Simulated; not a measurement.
Spin polarisation of the 5f12 shell in the mendelevium ion Md3+. Start: [Rn] 5f(up 6, down 6); electrons of 5f are moved from spin down to spin up, other shells keep equal spins. All-electron calculation, scalar-relativistic Kohn-Sham, LDA (Slater exchange, Perdew-Wang correlation), spin-polarised, spherical densities, point nucleus. Program: a radial shooting solver on a logarithmic mesh with Libxc functionals.

moment (Bohr magnetons),E - E(0) (eV),e(5f up) (eV),e(5f down) (eV),6p down minus up (eV),6s down minus up (eV)
0,0.000,-36.046,-36.046,0.000,0.000
0.5,-0.036,-36.187,-35.902,0.173,0.249
1,-0.142,-36.324,-35.754,0.346,0.498
1.5,-0.320,-36.457,-35.602,0.519,0.746
2,-0.570,-36.587,-35.447,0.692,0.996

At moment 2 the spin-polarisation energy is -0.570 eV and the 5f exchange splitting 1.140 eV, that is 0.570 eV per Bohr magneton; E = -I m^2/4 would give I = 0.570 eV.

Run times: 5 timed runs behind this took 0.38 to 0.39 s of wall time each (median 0.38 s), on one thread (processor not recorded).
